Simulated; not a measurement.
# Abstraction of Br: Mg(CH3)Br + CHBrF → CH3Mg + CHBr2F

Species: Mg(CH3)Br, singlet; CHBrF `F[CH]Br`, doublet; CH3Mg `[CH3][Mg]`, doublet; CHBr2F (dibromofluoromethane) `FC(Br)Br`, singlet. A radical takes Br: the energy is the difference in strength between the Mg–Br bond broken and the C–Br bond made.

Shapes, held fixed at every level: PBE0-D4/def2-TZVP. Programs: an electronic-structure code. The zero-point and thermal change to 298 K, harmonic and unscaled (PBE0-D4/def2-TZVP), is +2.3 kJ/mol.

```json
{"level": "r2SCAN-D4/def2-TZVPP", "kind": "meta-GGA", "ΔH(298 K) (kJ/mol)": "+154.4", "less CCSD(T)/def2-TZVPP": "+11.3", "core time (sum over the molecules)": "42 s"}
{"level": "BHLYP-D4/def2-TZVPP", "kind": "global hybrid", "ΔH(298 K) (kJ/mol)": "+161.3", "less CCSD(T)/def2-TZVPP": "+18.2", "core time (sum over the molecules)": "24 s"}
{"level": "PBE0-D4/def2-TZVPP", "kind": "global hybrid", "ΔH(298 K) (kJ/mol)": "+139.8", "less CCSD(T)/def2-TZVPP": "-3.3", "core time (sum over the molecules)": "23 s"}
{"level": "wB97M-V/def2-TZVPP", "kind": "range-separated hybrid", "ΔH(298 K) (kJ/mol)": "+151.2", "less CCSD(T)/def2-TZVPP": "+8.1", "core time (sum over the molecules)": "94 s"}
{"level": "MP2/def2-TZVPP", "kind": "perturbation theory", "ΔH(298 K) (kJ/mol)": "+131.4", "less CCSD(T)/def2-TZVPP": "-11.7", "core time (sum over the molecules)": "–"}
{"level": "CCSD(T)/def2-SVP", "kind": "coupled cluster or CI", "ΔH(298 K) (kJ/mol)": "+162.5", "less CCSD(T)/def2-TZVPP": "+19.4", "core time (sum over the molecules)": "42 s"}
{"level": "CCSD/def2-TZVPP", "kind": "coupled cluster or CI", "ΔH(298 K) (kJ/mol)": "+151.6", "less CCSD(T)/def2-TZVPP": "+8.5", "core time (sum over the molecules)": "–"}
{"level": "CCSD(T)/def2-TZVPP", "kind": "coupled cluster or CI", "ΔH(298 K) (kJ/mol)": "+143.1", "less CCSD(T)/def2-TZVPP": "0.0", "core time (sum over the molecules)": "8.2 min"}
```

The highest level, CCSD(T)/def2-TZVPP, gives ΔH(298 K) = +143.1 kJ/mol; the levels span +131.4 to +162.5. The column of differences is taken from that level and isn't an error. No measured value is set beside it here. Open shells run unrestricted unless RO is named. Relativity is left out for Br unless named. Correlated rows may include outer-core shells of Br, Mg, which these sets cover unevenly. Core time is wall time times threads, on shared x86 and Arm servers, and rough.

Wall-clock times with 4 to 6 atoms in the input: BHLYP-D4/def2-TZVPP single point (4 runs), 2 to 4 s each; PBE0-D4/def2-TZVPP single point (4 runs), 1.8 to 3.3 s each; r2SCAN-D4/def2-TZVPP single point (4 runs), 2.9 to 7.5 s each; CCSD(T)/def2-SVP single point (4 runs), 2.8 to 5.5 s each; wB97M-V/def2-TZVPP single point (4 runs), 7.5 to 16 s each; CCSD(T)/def2-TZVPP single point (4 runs), 13 to 78 s each; PBE0-D4/def2-TZVP vibrational analysis (4 runs), 28 s to 1.8 min each. They ran on 2 to 4 threads of Arm Neoverse V1 (where recorded). This isn't a like-for-like benchmark. Some hosts were shared, and the program was a development build.
